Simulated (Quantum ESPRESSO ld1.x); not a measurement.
Q: The mean radii <r> (bohr) of the occupied orbitals of an atom or ion are listed with their occupations. Calculated with ld1.x of Quantum ESPRESSO 7.5: scalar-relativistic Kohn-Sham, LDA (Slater exchange, VWN5 correlation), spin-unpolarised, spherical densities, point nucleus.

| orbital | occ. | <r> |
|---|---|---|
| 1s | 2 | 0.01503 |
| 2s | 2 | 0.06253 |
| 2p | 6 | 0.05713 |
| 3s | 2 | 0.1511 |
| 3p | 1 | 0.1505 |

Name the element and its charge.

A: Z = 86, radon, charge +73: Rn73+ in [Ne] 3s2 3p1. The 1s radius gives Z: for a bare nucleus <r> = (2 gamma + 1)/(2Z) with gamma = sqrt(1 - (Z/c)^2), 0.01487 bohr for Z = 86, and screening makes it slightly larger (0.01503 here). The occupations add up to 13, and the charge is Z minus that.

Timing: the calculation behind this took 1.3 s on one thread (processor not recorded).
